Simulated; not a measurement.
Consider the redistribution: `BB[SiH2]O` + `[SiH3][SiH2][NH][GeH3]` → `BN[SiH2][SiH3]` + `O[SiH2][BH][GeH3]`.

Calculated with an electronic-structure code (gas phase, PBE0-D4/def2-TZVP geometries, no zero-point term in ΔE). CBS: MP2 limit from def2 TZ/QZ plus the TZ coupled-cluster correction, frozen cores. Functionals use def2-TZVPP. For Ge outer-core shells are correlated without core-valence functions, which leaves a few kJ/mol of doubt a bond. Scalar relativity is left out up to krypton. Each species was taken in one conformer, which may not be the lowest. Close contacts that the SMILES don't draw, and that count in the energies: H···B 1.34 Å in `BB[SiH2]O`.

`BB[SiH2]O`:

```xyz
10

B     0.244   -1.383   -0.036
B     1.283   -0.352   -0.063
Si   -0.614    0.688   -0.173
O    -0.805    1.307    1.340
H    -0.599   -2.199   -0.118
H     1.008   -1.147   -1.112
H     2.171    0.416   -0.147
H    -1.888    0.126   -0.696
H    -0.235    1.809   -1.065
H    -0.564    0.734    2.070
```

`[SiH3][SiH2][NH][GeH3]`:

```xyz
13

Si   -0.307    0.771    2.440
Si   -0.558    0.741    0.110
N     0.637   -0.276   -0.602
Ge    0.480   -1.238   -2.164
H    -0.589   -0.568    3.026
H    -1.220    1.769    3.062
H     1.094    1.143    2.790
H    -1.887    0.184   -0.266
H    -0.531    2.154   -0.381
H     1.586   -0.162   -0.279
H     0.890   -0.403   -3.395
H     1.399   -2.467   -2.061
H    -0.994   -1.647   -2.281
```

`BN[SiH2][SiH3]`:

Cartesian coordinates in Å:
```
B -0.193 0.736 -2.236
N -0.744 0.308 -1.024
Si -0.095 -0.912 0.052
Si 0.552 0.032 2.098
H 0.818 0.225 -2.627
H -0.738 1.601 -2.860
H -1.594 0.767 -0.725
H -1.129 -1.953 0.309
H 1.062 -1.532 -0.639
H 1.652 1.013 1.898
H -0.604 0.741 2.716
H 1.012 -1.027 3.037
```

`O[SiH2][BH][GeH3]`:

Z-matrix (Å, degrees):
```
Si
B 1 2.000
O 1 1.654 2 114.6
H 1 1.486 2 113.2 3 -120.6
H 1 1.500 2 104.4 3 122.2
Ge 2 2.058 1 122.9 3 -13.4
H 2 1.197 1 119.6 3 167.9
H 3 0.958 1 117.1 2 41.7
H 6 1.543 2 107.5 1 102.1
H 6 1.544 2 113.0 1 -15.4
H 6 1.539 2 113.8 1 -138.8
```

CCSD(T)/CBS gives -100.9 kJ/mol.

**Question.** Another level gave -87.5 kJ/mol. Which?
A. PBE/def2-TZVPP
B. HF/def2-TZVPP
C. BHLYP-D4/def2-TZVPP
D. ωB97M-V/def2-TZVPP

**Answer.** A. PBE -87.5, HF/def2-TZVPP -173.3, BHLYP-D4 -131.1, ωB97M-V -98.9 kJ/mol.

Largest T1 diagnostic among the species: 0.013.

Leaving LDA and LC-ωPBE aside and taking each functional with its dispersion term where it has one, the values, not all of them listed here, spread over 45.7 kJ/mol, from BHLYP-D4 to PBE-D4. LDA lies +22.7 kJ/mol from PBE without D4. From r2SCAN to r2SCAN0 (25 % exact exchange), in def2-TZVPP and without D4, ΔE moves by −5.6 kJ/mol. In def2-TZVPP, CCSD(T) changes the Hartree–Fock value by +67.8 kJ/mol (the triples alone add +11.5 kJ/mol) and MP2 changes it by +83.5 kJ/mol.

CCSD(T)/CBS has its own doubt, a few kJ/mol and more with outer-core shells, so smaller differences from it don't rank the levels.

Wall-clock times of runs on species here (10 to 13 atoms): PBE-D4/def2-TZVPP single point (4 runs), 1.2 to 2.8 s each; LC-wPBE/def2-TZVPP single point (3 runs), 2.4 to 2.8 s each; BHLYP-D4/def2-TZVPP single point (4 runs), 1.6 to 3.1 s each; wB97M-V/def2-TZVPP single point (4 runs), 4.9 to 12 s each; PBE0-D4/def2-TZVP relaxation (4 runs), 16 to 64 s each; PBE0-D4/def2-TZVP vibrational analysis (4 runs), 79 s to 2.2 min each. They ran on 2 to 4 threads of various AMD EPYC and Arm Neoverse processors. The hosts were shared, and the program was a development build.
